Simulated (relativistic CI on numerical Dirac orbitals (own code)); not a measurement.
Energy levels of Mc42+

Calculated at this level of theory: Dirac-Coulomb-Breit CI, KLI orbitals optimised for each configuration, a model potential for QED, unscaled Slater integrals (own radial code, finite nucleus).

CI space (outside the closed core [Kr] 4d10 4f14): 5s2 5p6 5d5, 5s2 5p6 5d4 5f, 5s2 5p5 5d6, 5s2 5p6 5d3 5f 6s, 5s2 5p6 5d4 6p, 5s2 5p6 5d3 6s 6p, 5s2 5p6 5d3 6s2, 5s2 5p6 5d2 5f 6s2, 5s2 5p6 5d2 6s2 6p, 5p6 5d7, 5p5 5d8. Double excitations out of closed p, d and f shells are left out; levels of such configurations are missing from the list, as are those of other unlisted configurations, and high levels can miss mixing partners.

The lowest level is 5s2 5p6 5d5 2D_5/2, with 28 % of that term; Hund's rules for 5s2 5p6 5d5 give 6S with J = 5/2, of which the calculation keeps J, while another term leads.

```
No.  Configuration  Term     J   E (eV)    %  Landé g  Lifetime (s)   jj configuration (%)
  1    5s2 5p6 5d5    2D   5/2    0.000   28    1.238                           5d5/2 (99)
  2    5s2 5p6 5d5    6S   5/2   41.270   30    1.326      9.19e-07   5d3/2^3 5d5/2^2 (98)
  3    5s2 5p6 5d5    4G   7/2   45.534   29    1.174      2.03e-06  5d3/2^3 5d5/2^2 (100)
  4    5s2 5p6 5d5    4D   3/2   46.094   37    1.122      9.95e-07  5d3/2^3 5d5/2^2 (100)
  5    5s2 5p6 5d5    2H  11/2   46.473   47    1.096                5d3/2^3 5d5/2^2 (100)
  6    5s2 5p6 5d5    2G   9/2   48.289   37    1.132      4.42e-04   5d3/2^3 5d5/2^2 (99)
  7    5s2 5p6 5d5    2D   5/2   49.675   40    1.125      4.77e-05   5d3/2^3 5d5/2^2 (99)
  8    5s2 5p6 5d5    2F   7/2   51.120   40    1.061      5.22e-05   5d3/2^3 5d5/2^2 (99)
  9    5s2 5p6 5d5    2S   1/2   51.280   36    1.720      1.23e-04   5d3/2^3 5d5/2^2 (98)
 10    5s2 5p6 5d5    2D   3/2   57.752   67    0.813      1.50e-05   5d3/2^3 5d5/2^2 (98)
 11    5s2 5p6 5d5    6S   5/2   86.239   39    1.344      4.88e-07   5d3/2^2 5d5/2^3 (98)
 12    5s2 5p6 5d5    4D   7/2   89.762   52    1.212      8.32e-07  5d3/2^2 5d5/2^3 (100)
 13    5s2 5p6 5d5    4G  11/2   90.307   51    1.098      1.25e-06  5d3/2^2 5d5/2^3 (100)
 14    5s2 5p6 5d5    4G   9/2   90.866   65    1.147      1.24e-06   5d3/2^2 5d5/2^3 (99)
 15    5s2 5p6 5d5    4D   1/2   92.228   79    0.418      6.68e-07   5d3/2^2 5d5/2^3 (99)
 16    5s2 5p6 5d5    2I  13/2   92.584  100    1.072      6.26e-06  5d3/2^2 5d5/2^3 (100)
 17    5s2 5p6 5d5    4P   3/2   92.907   54    1.161      5.26e-07   5d3/2^2 5d5/2^3 (99)
 18    5s2 5p6 5d5    2F   5/2   93.327   42    1.025      9.10e-07   5d3/2^2 5d5/2^3 (99)
 19    5s2 5p6 5d5    2H   9/2   95.522   53    1.106      8.35e-07  5d3/2^2 5d5/2^3 (100)
 20    5s2 5p6 5d5    2G   7/2   96.424   61    0.989      2.56e-06  5d3/2^2 5d5/2^3 (100)
 21    5s2 5p6 5d5    4F   5/2   96.711   66    1.056      7.56e-07  5d3/2^2 5d5/2^3 (100)
 22    5s2 5p6 5d5    2D   3/2   96.972   82    0.870      1.93e-06   5d3/2^2 5d5/2^3 (98)
 23    5s2 5p6 5d5    4P   1/2   99.149   50    1.741      1.09e-06   5d3/2^2 5d5/2^3 (96)
 24    5s2 5p6 5d5    2G   7/2   99.494   49    1.032      1.57e-06   5d3/2^2 5d5/2^3 (99)
 25    5s2 5p6 5d5    2G   9/2  102.645   81    1.107      2.86e-06   5d3/2^2 5d5/2^3 (99)
 26    5s2 5p6 5d5    2P   3/2  107.625   74    1.183      2.67e-06   5d3/2^2 5d5/2^3 (99)
 27    5s2 5p6 5d5    2D   5/2  109.385   83    1.180      1.79e-06   5d3/2^2 5d5/2^3 (99)
 28    5s2 5p6 5d5    4P   5/2  135.479   33    1.265      3.42e-07     5d3/2 5d5/2^4 (99)
 29    5s2 5p6 5d5    2F   7/2  139.137   28    1.185      4.91e-07    5d3/2 5d5/2^4 (100)
 30    5s2 5p6 5d5    4D   3/2  139.911   33    1.030      3.97e-07    5d3/2 5d5/2^4 (100)
```

Energies count from the lowest computed level; lifetimes are radiative, by E1, M1, E2, M2, E3 decay to levels of this space only; some are left blank where a channel outside the calculation adds to the decay or the decay crosses a small, uncertain gap. Filled j subshells are mostly left out of the jj labels.

The mean weight of the leading LS term, summed over parents, in these 30 levels is 52 %, and that of the leading jj configuration (from the same eigenvectors) 99 %, so jj coupling describes them better and the LS labels are nominal.

At this charge energies of transitions that change n are usually good to better than 1 %, and those within a shell (Δn = 0) to a few per cent.

LS names give the leading component of a level, which can be under half, so a name can repeat, a term be missing and a line seem to break the LS rules.

The calculation behind this took 1 s on one thread of Intel Xeon 6975P-C (Granite Rapids). The host was shared with other jobs, which can slow a run.
